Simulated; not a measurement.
The ruthenium ion Ru9+, configuration [Ar] 3d10 4s2 4p3 5s2 (not the ground configuration). Calculated with a radial shooting solver on a logarithmic mesh with Libxc functionals: scalar-relativistic Kohn-Sham, RPBE, spin-polarised, spherical densities, finite nucleus; open shells are filled with parallel spins first (spin-orbit coupling, left out, can overturn this in heavy ions); Fermi nuclear charge, rms radius 4.4809 fm.

Normalised radial functions P(r) = r R(r), r in bohr:

| r | 3d down | 4p up | 4p down |
|---|---|---|---|
| 0.003852 | 0.0001 | 0.0076 | 0.0076 |
| 0.005056 | 0.0003 | 0.0123 | 0.0124 |
| 0.006584 | 0.0006 | 0.0197 | 0.0197 |
| 0.008642 | 0.0013 | 0.0316 | 0.0316 |
| 0.01134 | 0.0028 | 0.0502 | 0.0502 |
| 0.01489 | 0.0060 | 0.0783 | 0.0783 |
| 0.01939 | 0.0123 | 0.1180 | 0.1180 |
| 0.02545 | 0.0253 | 0.1744 | 0.1745 |
| 0.0334 | 0.0507 | 0.2469 | 0.2469 |
| 0.04384 | 0.0988 | 0.3289 | 0.3289 |
| 0.05709 | 0.1816 | 0.4000 | 0.4000 |
| 0.07494 | 0.3240 | 0.4301 | 0.4300 |
| 0.09836 | 0.5431 | 0.3680 | 0.3677 |
| 0.1291 | 0.8428 | 0.1715 | 0.1711 |
| 0.1681 | 1.1792 | -0.1404 | -0.1411 |
| 0.2207 | 1.4898 | -0.4862 | -0.4867 |
| 0.2896 | 1.6424 | -0.6614 | -0.6605 |
| 0.3802 | 1.5380 | -0.4742 | -0.4706 |
| 0.495 | 1.1984 | 0.0683 | 0.0749 |
| 0.6498 | 0.7344 | 0.7493 | 0.7542 |
| 0.8529 | 0.3359 | 1.1578 | 1.1511 |
| 1.119 | 0.1056 | 1.0483 | 1.0406 |
| 1.458 | 0.0216 | 0.6146 | 0.6223 |
| 1.913 | 0.0023 | 0.2198 | 0.2343 |
| 2.511 | 0.0001 | 0.0431 | 0.0484 |
| 3.297 | 0.0000 | 0.0040 | 0.0048 |
| 4.293 | 0.0000 | 0.0002 | 0.0002 |
| 5.634 | 0.0000 | 0.0000 | 0.0000 |

3d down: eigenvalue -455.56 eV, 0 radial nodes, <r> = 0.380 bohr, 90 % of the charge inside 0.602 bohr. 4p up: eigenvalue -206.59 eV, 2 radial nodes at r = 0.151, 0.482 bohr, <r> = 0.988 bohr, 90 % of the charge inside 1.42 bohr. 4p down (empty): eigenvalue -200.09 eV, 2 radial nodes at r = 0.151, 0.480 bohr, <r> = 0.993 bohr, 90 % of the charge inside 1.44 bohr.

Cost: the calculation behind this needed 0.23 s of wall time on one thread (processor not recorded).
